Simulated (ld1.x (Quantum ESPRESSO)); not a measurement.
BP86 PAW dataset for Er (Z = 68), scalar-relativistic all-electron reference.

ld1.x (Quantum ESPRESSO) 7.5 input, shortened:

```
&input
   title='Er', zed=68., rel=1, dft='BP', iswitch=3,
   config='[Xe] 4f12 5d0 6s1.75 6p0.25'
 /
 &inputp
   pseudotype=3, lpaw=.true., tm=.true., lloc=-1, rcloc=0.70,
   nlcc=.true., rcore=0.45,
   which_augfun='BG', rmatch_augfun=0.50
 /
8
5S  1  0   2.00   0.00  1.85  2.30  0.0
6S  2  0   1.75   0.00  1.85  2.30  0.0
5P  2  1   6.00   0.00  2.15  2.35  0.0
6P  3  1   0.25   0.00  2.15  2.35  0.0
5D  3  2   0.00   0.00  0.45  0.60  0.0
5D  3  2   0.00   1.70  0.45  0.60  0.0
4F  4  3  12.00   0.00  0.70  0.75  0.0
4F  4  3   0.00   0.70  0.70  0.75  0.0
 &test
   configts(1)='4f12 5s2 5p6 5d0 6s1.75 6p0.25'
 /
```

All-electron outer shells of the reference configuration (BP86, scalar-relativistic, ld1.x):

| shell | level (eV) | outermost node (bohr) | outermost maximum (bohr) |
| --- | --- | --- | --- |
| 4p | -315.06 | 0.27 | 0.49 |
| 4d | -165.84 | 0.25 | 0.51 |
| 5s | -52.38 | 0.60 | 1.11 |
| 5p | -26.89 | 0.65 | 1.28 |
| 6s | -4.21 | 1.52 | 3.34 |
| 4f | -3.64 | – | 0.51 |
| 6p | -1.41 | 1.86 | 4.68 |
| 5d | -1.32 | 0.73 | 2.10 |

Does the generator finish with these settings?

No. ld1.x (Quantum ESPRESSO) 7.5 stopped with "compute_chi: chi too large beyond r_c": the function χ = (ε − T − V_loc)φ does not vanish beyond the cutoff radius. The 5d radius of 0.60 bohr lies inside the outermost node of the all-electron wave at 0.73 bohr.

The run behind this lasted 0.16 s of wall time on one thread (processor not recorded).
